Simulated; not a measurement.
Input (CAM-B3LYP/def2-TZVPD):

Input:
```yaml
crystal:
  periodic: [false, false, false]
  atoms:
    - {symbol: Sn, position_ang: [-0.00000000, -0.00000000, -0.99765710]}
    - {symbol: Br, position_ang: [0.00000000, 0.00000000, 1.42522443]}
basis:
  gaussian:
    orbitals: def2-TZVPD
hamiltonian:
  xc: {name: CAM-B3LYP}
total_charge: 2
magnetization: {spin_polarized: true, initial_magnetization: 1}
```

Output:

```
Functional definition: CAM-B3LYP
integrals: 0.05 GiB planned
920 factors; their error is unknown
integrals: 0.08 GiB planned
211 factors; integrals over basis functions are off by at most 6.6e-5 eV
mean field: 0.71 GiB planned
mean field evaluation 1: about -75846.4649 eV, gradient 4.1e1 eV
mean field evaluation 2: about -75774.4813 eV, gradient 1.0e2 eV
mean field evaluation 4: about -75857.1561 eV, gradient 6.0e0 eV
mean field evaluation 8: about -75857.4093 eV, gradient 8.3e-2 eV
mean field evaluation 16: about -75857.7139 eV, gradient 4.1e-4 eV
mean field evaluation 32: about -75857.9947 eV, gradient 1.4e-1 eV
mean field -75857.99533601 eV, -2787.7299102025 hartree, gradient 1.4e-5 eV, S^2 0.752910; 4 other end points of the search recorded, 0 dependent functions left out
reference -75857.99543047 eV, -2787.7299136738 hartree; 28, 27 occupied and 85, 86 virtual orbitals, 920 factors
Total energy: -75857.99543047 eV, -2787.7299136738 hartree
```

This state (charge 2, doublet) is run at the relaxed geometry of the species with charge 1 and multiplicity 1.
